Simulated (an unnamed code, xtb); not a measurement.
One start relaxed at several levels (xtb for GFN2-xTB, else the unnamed code in def2-TZVP; the unnamed code runs restricted): C2H10Ge2, drawn as [CH3][GeH2][GeH2][CH3].

```xyz
14

Ge     0.5648    -1.0389     0.1792
Ge    -0.5648     1.0389    -0.1792
C      0.1380     1.8797    -1.7846
C     -0.1380    -1.8798     1.7845
H      2.0826    -0.7776     0.3532
H      0.3317    -1.9696    -1.0378
H     -2.0825     0.7777    -0.3531
H     -0.3317     1.9696     1.0378
H      1.2249     2.0627    -1.6593
H     -0.0268     1.2105    -2.6537
H     -0.3831     2.8441    -1.9550
H      0.0268    -1.2105     2.6537
H      0.3831    -2.8441     1.9550
H     -1.2249    -2.0627     1.6593
```
Charge 0, spin multiplicity 1.

Bonds are judged by distance (1.2 times the sum of covalent radii, 1.32 for bridging hydrogen, 1.5 where pieces are held stiffly; atoms across a flat four-ring of two O, N, S or halogen bridges, and doubly bridged s-block atoms, are not joined).

| level | first stationary point | lowering from it (kcal/mol) | final structure | point group | C–Ge bonds (Å) | Ge–Ge bonds (Å) | C–H bonds (Å) | lowest mode (cm⁻¹) | rough cost (core-s, shared machine) |
|---|---|---|---|---|---|---|---|---|---|
| GFN2-xTB | very flat minimum (lowest mode 11 cm⁻¹; its symmetry is not resolved) | 0.0 | same bonds | C2h | 1.970 | 2.396 | 1.087 | 11 | - |
| PBE | minimum | 0.0 | same bonds | C2h | 1.976 | 2.444 | 1.097 to 1.098 | 31 | 400 |
| B3LYP (VWN5) | minimum | 0.0 | same bonds | C2h | 1.976 | (withheld) | (withheld) | 32 | 1000 |

Q: Estimate the withheld B3LYP (VWN5) entries.

A: 
- B3LYP (VWN5), Ge–Ge bonds (Å): 2.450
- B3LYP (VWN5), C–H bonds (Å): 1.090

GFN2-xTB: Another start of this set ends 1.65 kcal/mol lower at this level (C[CH2][GeH2][GeH3]; C1).
PBE: Another start of this set ends 0.37 kcal/mol lower at this level ([CH3][GeH]([CH3])[GeH3]; Cs).
B3LYP (VWN5): Another start of this set ends 0.29 kcal/mol lower at this level ([CH3][GeH]([CH3])[GeH3]; Cs).
